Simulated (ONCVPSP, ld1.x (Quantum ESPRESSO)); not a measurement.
# Hardness and transferability of assorted potentials

Generated with ld1.x 7.5 (TM, RRKJ, ultrasoft, PAW), atompaw 4.2 or ONCVPSP 4.0.1. The cutoff is in Ry: for ld1.x and atompaw files where the sum of valence levels is converged to 10 mRy in a Bessel basis, for ONCV files where the hardest occupied wave has 1 mHa per electron of residual kinetic energy. The error is the largest all-electron minus pseudo excitation energy over each file’s own test configurations (ionisations up to +4, promotions, holes and added fractions of an electron), all of which were solved. The labels leave out finer settings (local radius, basis sizes, second energies), which also bear on the numbers. Spin-polarised tests are not counted. The rows are a selection from randomly drawn settings: files with unsolved tests, undetermined cutoffs or missed reference levels are left out.

A true bound ghost makes a file unfit for plane-wave use even where its test errors are small: the radial tests pick states by their node count and pass the ghost by.

```tsv
element	potential	cutoff (Ry)	largest error (meV)	bound ghosts
He	ONCV, PBE, scalar-relativistic, rc 0.85/0.85 (sp), local smoothed, core correction no, reference 1s2, qcut 16.5/9.7, projectors 2/2	117	+19	none
B	ONCV, LDA (Perdew-Wang 92), scalar-relativistic, rc 1.10/3.05 (sp), local smoothed, core correction yes, reference 2s1 2p2, qcut 6/5.4, projectors 1/2	25	+433	none
Mg	ONCV, PBEsol, scalar-relativistic, rc 1.25/1.10/1.35 (spd), local smoothed, core correction yes, reference 2s2 2p6 3s1 3p1, qcut 7.6/12.6/7.9, projectors 2/2/2	133	-240	none
Se	ONCV, PBEsol, scalar-relativistic, rc 0.95/0.78/1.00 (spd), local smoothed, core correction yes, reference 3s2 3p6 3d10 4s2 4p3, qcut 14.2/17.5/12.7, projectors 2/2/2	223	+288	none
Tc	ONCV, PBEsol, scalar-relativistic, rc 1.50/1.60/2.10 (spd), local smoothed, core correction yes, reference 4s2 4p6 4d5 5s2, qcut 7.8/8/6.9, projectors 2/1/1	53	+59	none
Tl	PAW, PBEsol, scalar-relativistic, rc 2.45/2.85/2.00 (spd), local smoothed, core correction yes, reference 5d10 6s2 6p0	30	-176	none
Po	ONCV, LDA (Perdew-Wang 92), fully relativistic, rc 1.95/2.45/1.70 (spd), local smoothed, core correction yes, reference 5d10 6s2 6p4, qcut 2.7/3.5/9.1, projectors 1/2/2	107	-70	none
```

Problem. Fill in the row for Br: ONCV, PBEsol, fully relativistic, rc 0.85/0.75/0.95 (spd), local smoothed, core correction yes, reference 3s2 3p6 3d10 4s2 4p4.5, qcut 13.5/20.9/17.2, projectors 2/2/2.

Solution. cutoff 245 Ry, largest error +3.7 meV, bound ghosts: none.

Problem. Fill in the row for Li: ONCV, LDA (Perdew-Wang 92), non-relativistic, rc 1.30/1.15 (sp), local smoothed, core correction no, reference 1s2 2s1, qcut 8.4/7.6, projectors 3/2.

Solution. cutoff 57 Ry, largest error +1355 meV, bound ghosts: none.

Problem. Fill in the row for Rh: ONCV, PBEsol, scalar-relativistic, rc 2.70/2.20/1.30/2.45 (spdf), local d, core correction yes, reference 4d8 5s1, qcut 2.6/3.6/6.2/4, projectors 2/3/0/2.

Solution. cutoff 150 Ry, largest error -108 meV, bound ghosts: s, p.

Timing: 10 timed runs behind this took 2.1 to 7.3 s of wall time each (median 4.5 s), on one thread (processor not recorded).
